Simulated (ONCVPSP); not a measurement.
Pseudopotential generation for Tm: ONCV, LDA (Perdew-Wang 92), scalar-relativistic.

Input for ONCVPSP 4.0.1:

```
# ATOM AND REFERENCE CONFIGURATION
# atsym  z   nc   nv     iexc    psfile
  Tm 69.00    9    4  -001012      upf
#
#   n    l    f
    1    0    2.00
    2    0    2.00
    2    1    6.00
    3    0    2.00
    3    1    6.00
    3    2   10.00
    4    0    2.00
    4    1    6.00
    4    2   10.00
    4    3   13.00
    5    0    2.00
    5    1    6.00
    6    0    1.50
#
# PSEUDOPOTENTIAL AND OPTIMIZATION
# lmax
    3
#
#   l,   rc,      ep,       ncon, nbas, qcut
    0    1.90    0.00    4    9    6.30
    1    1.80    0.00    3    6    8.10
    2    1.65    0.21    4    7    5.10
    3    0.85    0.00    3    7   21.80
#
# LOCAL POTENTIAL
# lloc, lpopt,  rc(5),   dvloc0
    4    2    0.65   -1.00
#
# VANDERBILT-KLEINMAN-BYLANDER PROJECTORs
# l, nproj, debl
    0    2    2.60
    1    1    0.90
    2    2    2.90
    3    2    2.80
#
# MODEL CORE CHARGE
# icmod, fcfact, rcfact
    2    0.30    1.05
#
# LOG DERIVATIVE ANALYSIS
# epsh1, epsh2, depsh
   -4.00    5.00    0.02
#
# OUTPUT GRID
# rlmax, drl
    6.00    0.01
#
# TEST CONFIGURATIONS
# ncnf
    4
# nvcnf
#   n    l    f
    4
    4    3   13.00
    5    0    2.00
    5    1    6.00
    6    0    2.00
#
    4
    4    3   13.00
    5    0    2.00
    5    1    6.00
    6    0    1.00
#
    4
    4    3   13.00
    5    0    2.00
    5    1    6.00
    6    0    0.00
#
    4
    4    3   14.00
    5    0    2.00
    5    1    6.00
    6    0    0.00
#
```

Command:

```bash
oncvpsp.x < Tm.dat > Tm.out
```

The program printed (shortened: citation, most of the input echo, consistency checks and plot data are left out):

```
ONCVPSP  (Optimized Norm-Conservinng Vanderbilt PSeudopotential)
scalar-relativistic version 4.0.1

#   n    l    f        energy (Ha)
    1    0    2.00    -2.1771156E+03
    2    0    2.00    -3.6745175E+02
    2    1    6.00    -3.2457144E+02
    3    0    2.00    -8.2653315E+01
    3    1    6.00    -6.9670654E+01
    3    2   10.00    -5.3614946E+01
    4    0    2.00    -1.6353937E+01
    4    1    6.00    -1.2085891E+01
    4    2   10.00    -6.4187499E+00
    4    3   13.00    -2.4001708E-01
    5    0    2.00    -2.0871712E+00
    5    1    6.00    -1.1134290E+00
    6    0    1.50    -2.4437785E-01

Reference configufation results
  iterations    36
  all-electron total energy (Ha)   -1.35589293D+04

Begin loop to  construct optimized pseudo wave functions
and semi-local pseudopoentials for all angular momenta

Calculating optimized projector #   1

 for l=   0

    Fraction of norm inside rc  0.932239
    Optimizing pswf for qcut=   6.29 a_B^-1,  ecut=  19.81 Ha
    Residual kinetic energy error=  5.57D-06 Ha

    Energy error per electron        Cutoff
         Ha          eV             Ha
         0.01000     0.27211       10.60
         0.00100     0.02721       14.17
         0.00010     0.00272       16.77
         0.00001     0.00027       19.68

Calculating optimized projector #   2

 for l=   0

    Fraction of norm inside rc  0.050487
    Optimizing pswf for qcut=   6.29 a_B^-1,  ecut=  19.81 Ha
    Residual kinetic energy error=  3.58D-06 Ha

    Energy error per electron        Cutoff
         Ha          eV             Ha
         0.01000     0.27211        7.15
         0.00100     0.02721       12.68
         0.00010     0.00272       16.00
         0.00001     0.00027       18.79

Calculating optimized projector #   1

 for l=   1

    Fraction of norm inside rc  0.765886
    Optimizing pswf for qcut=   8.11 a_B^-1,  ecut=  32.85 Ha
    Residual kinetic energy error=  6.46D-07 Ha

    Energy error per electron        Cutoff
         Ha          eV             Ha
         0.01000     0.27211       13.85
         0.00100     0.02721       20.43
         0.00010     0.00272       25.02
         0.00001     0.00027       28.47

WARNING wellstate: moderately localized bound state found for n= 5 l=  2
WARNING scattering state with energy  0.05000000
WARNING will be used for the first projector

   Wellstate for l =  2  n =  6
     eigenvalue =   0.0500
     asymptotic potential =   0.5500
     half-point radius = 14.4972

   Wellstate for l =  2  n =  7
     eigenvalue =   2.9500
     asymptotic potential =   3.4500
     half-point radius =  3.3320

Calculating optimized projector #   1

 for l=   2

    Fraction of norm inside rc  0.056855
    Optimizing pswf for qcut=   5.10 a_B^-1,  ecut=  13.01 Ha
    Residual kinetic energy error=  1.39D-05 Ha

    Energy error per electron        Cutoff
         Ha          eV             Ha
         0.01000     0.27211        5.42
         0.00100     0.02721        8.50
         0.00010     0.00272       11.04
         0.00001     0.00027       13.88

Calculating optimized projector #   2

 for l=   2

    Fraction of norm inside rc  0.103600
    Optimizing pswf for qcut=   5.10 a_B^-1,  ecut=  13.01 Ha
    Residual kinetic energy error=  5.27D-04 Ha

    Energy error per electron        Cutoff
         Ha          eV             Ha
         0.01000     0.27211        9.48
         0.00100     0.02721       12.18
         0.00010     0.00272       16.36
         0.00001     0.00027       80.09

   Wellstate for l =  3  n =  6
     eigenvalue =   2.5600
     asymptotic potential =   3.0600
     half-point radius =  3.1397

Calculating optimized projector #   1

 for l=   3

    Fraction of norm inside rc  0.660501
    Optimizing pswf for qcut=  21.78 a_B^-1,  ecut= 237.22 Ha
    Residual kinetic energy error=  2.92D-05 Ha

    Energy error per electron        Cutoff
         Ha          eV             Ha
         0.01000     0.27211      162.53
         0.00100     0.02721      187.09
         0.00010     0.00272      209.28

Calculating optimized projector #   2

 for l=   3

    Fraction of norm inside rc  0.038326
    Optimizing pswf for qcut=  21.78 a_B^-1,  ecut= 237.22 Ha
    Residual kinetic energy error=  1.78D-07 Ha

    Energy error per electron        Cutoff
         Ha          eV             Ha
         0.01000     0.27211      139.22
         0.00100     0.02721      169.46
         0.00010     0.00272      193.92
         0.00001     0.00027      211.94

Construct Vanderbilt / Kleinmman-Bylander projectors

B matrix Hermiticity error, ll=   0
   1   2    1.7725E-04

  Orthonormal projector coefficients  2.0754E+01  1.3713E+00

B matrix Hermiticity error, ll=   2
   1   2    1.0947E-04

  Orthonormal projector coefficients  1.0369E+01  7.6038E-01

B matrix Hermiticity error, ll=   3
   1   2   -6.1618E-04

  Orthonormal projector coefficients -3.6582E+01 -7.9447E+00

Model core correction analysis
  based on d2Exc/dn_idn_j

d2excae - all-electron derivatives

   -1.915019D-02   -1.171956D-02   -8.924772D-03   -1.461262D-03
   -1.171941D-02   -2.359136D-02   -2.081570D-02   -1.901336D-03
   -8.924638D-03   -2.081566D-02   -2.137334D-02   -3.887948D-03
   -1.460855D-03   -1.901206D-03   -3.887021D-03   -3.059271D-02

d2excps - pseudofunction derivatives with no core correction

   -3.925039D-02   -1.835465D-02   -1.136865D-02   -2.001330D-03
   -1.835465D-02   -2.406932D-02   -2.150585D-02   -1.984204D-03
   -1.136856D-02   -2.150577D-02   -2.266156D-02   -3.934020D-03
   -2.000940D-03   -1.984076D-03   -3.933094D-03   -3.060080D-02

rms 2nd derivative error    5.631697E-03

amplitude prefactor, scale prefactor
    6.1743    1.2687

d2excps - pseudofunction derivatives with core correction

   -2.663857D-02   -1.421254D-02   -9.650028D-03   -1.658110D-03
   -1.421246D-02   -2.127998D-02   -1.994945D-02   -1.781299D-03
   -9.649896D-03   -1.994934D-02   -2.166208D-02   -3.829491D-03
   -1.657705D-03   -1.781162D-03   -3.828563D-03   -3.058505D-02

rms 2nd derivative error    2.188007E-03

Pseudoatom total energy -217.799674

Diagnostic tests using Vanderbilt-Kleinman-Bylander pseudopotentials
  1 or more projectors used as specified by nproj input data

   l    rcore       rmatch      e in        delta e   norm test  slope test

   0   1.9033063   1.9610948  -2.0871712   0.0000017   1.0001664   1.0001621
   0   1.9033063   1.9610948  -0.2443779   0.0000024   1.0000327   1.0000272

   1   1.8035445   1.8583040  -1.1134290  -0.0000078   0.9999960   1.0000043

   2   1.6586515   1.7090117   0.0500000   0.0000107   1.0001301   1.0001301
   2   1.6586515   1.7090117   2.9500000   0.0000045   1.0004342   1.0004342

   3   0.8538455   0.8797701  -0.2400171   0.0000701   1.0003874   1.0002637
   3   0.8538455   0.8797701   2.5599829  -0.0000613   1.0008617   1.0008617

 Testing for bound ghosts
   n   l    E NL Schr. Eq   E Basis Diag.   E Cutoff

       0                       -8.489065     96.76  WARNING - GHOST(-)
   1   0       -2.087170       -2.087140     96.76
   2   0       -0.244375       -0.195326     96.76

       1                       -3.168797     30.56  WARNING - GHOST(-)
   2   1       -1.113437       -1.113024     30.56

   3   2       -0.137549       -0.091547     93.31

   4   3       -0.239947       -0.217804    405.84

 Testing for highly-localized positive-energy ghosts
       l    <radius>/rc     E Basis Diag.   E Cutoff

       2        0.866183        7.726061     93.31  WARNING - GHOST(+)

Test configuration 0

   n   l     f        eae           eps        diff
   1   0  2.0000-2177.11564953
   2   0  2.0000 -367.45174875
   2   1  6.0000 -324.57143650
   3   0  2.0000  -82.65331455
   3   1  6.0000  -69.67065372
   3   2 10.0000  -53.61494613
   4   0  2.0000  -16.35393667
   4   1  6.0000  -12.08589120
   4   2 10.0000   -6.41874991
   4   3 13.0000   -0.24001708   -0.23994699    7.01D-05
   5   0  2.0000   -2.08717117   -2.08716951    1.67D-06
   5   1  6.0000   -1.11342904   -1.11343681   -7.76D-06
   6   0  1.5000   -0.24437785   -0.24437547    2.38D-06

    Total energies and differences
      AE_ref= -1.35589293D+04  AE_tst= -1.35589293D+04  dif=  0.00D+00
      PS_ref= -2.17799674D+02  PS_tst= -2.17799674D+02  dif= -9.95D-13
      PSP excitation error=  9.95D-13

Test configuration 1

   n   l     f        eae           eps        diff
   1   0  2.0000-2176.99741187
   2   0  2.0000 -367.33387526
   2   1  6.0000 -324.45349987
   3   0  2.0000  -82.53602471
   3   1  6.0000  -69.55335117
   3   2 10.0000  -53.49758609
   4   0  2.0000  -16.23638249
   4   1  6.0000  -11.96823905
   4   2 10.0000   -6.30096001
   4   3 13.0000   -0.12195142   -0.12187973    7.17D-05
   5   0  2.0000   -1.96781231   -1.96793150   -1.19D-04
   5   1  6.0000   -0.99431410   -0.99432112   -7.02D-06
   6   0  2.0000   -0.14817348   -0.14818189   -8.41D-06

    Total energies and differences
      AE_ref= -1.35589293D+04  AE_tst= -1.35590278D+04  dif= -9.85D-02
      PS_ref= -2.17799674D+02  PS_tst= -2.17897509D+02  dif= -9.78D-02
      PSP excitation error= -6.63D-04

Test configuration 2

   n   l     f        eae           eps        diff
   1   0  2.0000-2177.24586455
   2   0  2.0000 -367.58132475
   2   1  6.0000 -324.70108999
   3   0  2.0000  -82.78208857
   3   1  6.0000  -69.79944289
   3   2 10.0000  -53.74381030
   4   0  2.0000  -16.48304335
   4   1  6.0000  -12.21512209
   4   2 10.0000   -6.54815213
   4   3 13.0000   -0.36969201   -0.36966561    2.64D-05
   5   0  2.0000   -2.21837248   -2.21822955    1.43D-04
   5   1  6.0000   -1.24410605   -1.24410954   -3.48D-06
   6   0  1.0000   -0.34698159   -0.34696363    1.80D-05

    Total energies and differences
      AE_ref= -1.35589293D+04  AE_tst= -1.35587814D+04  dif=  1.48D-01
      PS_ref= -2.17799674D+02  PS_tst= -2.17652042D+02  dif=  1.48D-01
      PSP excitation error=  2.67D-04

Test configuration 3

   n   l     f        eae           eps        diff
   1   0  2.0000-2177.53512883
   2   0  2.0000 -367.86858245
   2   1  6.0000 -324.98855735
   3   0  2.0000  -83.06703436
   3   1  6.0000  -70.08442916
   3   2 10.0000  -54.02900855
   4   0  2.0000  -16.76891795
   4   1  6.0000  -12.50134074
   4   2 10.0000   -6.83483951
   4   3 13.0000   -0.65694557   -0.65713585   -1.90D-04
   5   0  2.0000   -2.50962766   -2.50909968    5.28D-04
   5   1  6.0000   -1.53324501   -1.53321509    2.99D-05

    Total energies and differences
      AE_ref= -1.35589293D+04  AE_tst= -1.35583289D+04  dif=  6.00D-01
      PS_ref= -2.17799674D+02  PS_tst= -2.17199588D+02  dif=  6.00D-01
      PSP excitation error=  3.37D-04

Test configuration 4

psatom: WARNING lschvkbb convergence error n,l,iter=   4   3  26
ea(ii),et,emin,emax -1.701405E-01 -1.871546E-01 -1.871546E-01 -1.871546E-01
run_config: WARNING for fully non-local PS atom, stg. 1
 WARNING no output for configuration 5
```

Note: ghosts flagged at negative energy: s at -231.0 eV, p at -86.2 eV; GHOST(+) flagged for d at 210.2 eV. A true bound ghost makes a file unfit for plane-wave use.

The run took about 4.2 s on one core of a shared server CPU.
